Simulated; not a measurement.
`C[S][Zn][NH2]` + BH₃ → `[BH2][Zn][NH2]` + CH₃SH  (formal exchange of groups at a Zn–S bond)

Calculated with an electronic-structure code (gas phase, PBE0-D4/def2-TZVP geometries, no zero-point term in ΔE). CCSD(T)/CBS is the MP2 limit (def2-TZVPP, def2-QZVPP) plus CCSD(T) − MP2 in def2-TZVPP, frozen cores. This one scheme is used for every species. Functionals use def2-TZVPP. B3LYP here is the variant with VWN-RPA as its local correlation; programs differ in this. Scalar relativity is left out up to krypton. One conformer a species, not always the lowest.

Task: Is it downhill or uphill in electronic energy at CCSD(T)/CBS, and by how much? (Estimate.)

Result: Computed: Uphill: ΔE = +96.0 kJ/mol.

Task: What do these levels give: PBE-D4, B97M-V, PBE0-D4, B3LYP-D4, BHLYP-D4, PBE0, r2SCANh, RPA@PBE/def2-TZVPP, HF/def2-TZVPP, SCS-MP2/def2-TZVPP, MP2/def2-QZVPP, SCS-MP2/def2-QZVPP? (Best estimate.)

Result: Computed: PBE-D4 79.1, B97M-V 84.7, PBE0-D4 88.0, B3LYP-D4 89.5, BHLYP-D4 98.6, PBE0 85.8, r2SCANh 89.0, RPA@PBE/def2-TZVPP 87.7, HF/def2-TZVPP 107.8, SCS-MP2/def2-TZVPP 97.0, MP2/def2-QZVPP 101.5, SCS-MP2/def2-QZVPP 100.2 kJ/mol.

Largest T1 diagnostic among the species: 0.016.

At CCSD(T), def2-SVP lies −10.3 kJ/mol from the extrapolated value and def2-TZVPP −5.3 kJ/mol. The D4 term adds +3.9 kJ/mol with B3LYP and +2.2 kJ/mol with PBE0; it sums over pairs of atoms, weighted by their polarisabilities, and B3LYP, whose exchange is more repulsive, gets the larger term.

Wall times of runs on species here (4 to 9 atoms): CCSD(T)/def2-SVP single point (2 runs), 0.2 to 0.3 s each; BHLYP-D4/def2-TZVPP single point (4 runs), 0.4 to 3.3 s each; B97M-V/def2-TZVPP single point (4 runs), 0.9 to 9 s each; PBE0-D4/def2-TZVP vibrational analysis (4 runs), 3.5 s to 2 min each. They ran on 2 to 4 threads of Arm Neoverse V1 or Intel Xeon 6975P-C (where recorded). Some hosts were shared, and the program was a development build.
